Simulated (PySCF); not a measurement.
## Predicted spectroscopic data

[PySCF 2.14: couplings computed with B3LYP/pcJ-1 (spin–dipole term left out of most H,H and C,H couplings); shielding tensors at PBE0/pcSseg-1 (GIAO); geometry: GFN2-xTB; non-relativistic Hamiltonian; isolated molecule; one computed conformer; equivalent nuclei averaged]

Shifts are taken against calculated references (same method and geometry level): TMS for 1H and 13C. Multiplet labels drop J under 1 Hz and among equivalent protons, and merge close values. Unscaled 3J(H,H) run several per cent high. Where no couplings were computed, multiplicities follow the n + 1 count of equivalent neighbours, and m marks all less simple cases (inequivalent or close neighbours, rings, F or P nearby). One-bond C–F couplings are unscaled and too large by tens of Hz. Acid and N–H amide carbonyl carbons lie up to 10 ppm further downfield in solution (hydrogen bonding). Shifts are as computed. Against solution values, carbons near 30 ppm lie about +3 ppm off and those near 130 ppm about +5 ppm. Of 1211 compounds with measured shifts, 218 miss one by over three times the rms of a fit or turn the order of signals round; such compounds aren't used in these exercises. OH and NH positions are gas-phase values without hydrogen bonding to other molecules.

Compound 1 (C5H11NO2). 1H NMR (400 MHz, computed): δ 5.90 (br, 1H), 3.57 (s, 3H), 3.52 (t, 2H), 3.01 (d, 3H), 2.28 (t, 2H). 13C{1H} NMR (computed): δ 171.5, 74.6, 61.2, 41.1, 25.6. Structure: `CNC(=O)CCOC`.

Compound 2 (C4H4FN). 1H NMR (400 MHz, computed): δ 7.15 (dq, J = 82.8, 2.2 Hz, 1H), 1.85 (dd, J = 5.1, 2.2 Hz, 3H). 13C{1H} NMR (computed): δ 168.9 (d, J = 358.4 Hz), 118.8, 99.6 (d, J = 2.2 Hz), 16.8. Structure: `InChI=1S/C4H4FN/c1-4(2-5)3-6/h2H,1H3/b4-2-`.

Compound 3 (C4H12O3Si2). 1H NMR (400 MHz, computed): δ 5.24 (m, 1H), 4.31 (m, 1H), 4.30 (m, 1H), 3.96 (d, 3H), 3.90 (s, 3H), 0.39 (m, 3H). 13C{1H} NMR (computed): δ 163.7, 58.1, 56.4, -8.8. Structure: `COC(=O)O[C@H]([SiH3])[SiH2]C`.

Wall-clock times: PBE0/pcSseg-1 NMR shielding (3 runs, 10 to 21 atoms), 23 to 71 s each; B3LYP/pcJ-1 indirect spin-spin coupling (10 atoms), 51 s. They ran on one thread of Intel Xeon Platinum 8488C or Intel Xeon at 2.7 GHz (where recorded). Each time covers all that its run computed. Some hosts were shared with other jobs.
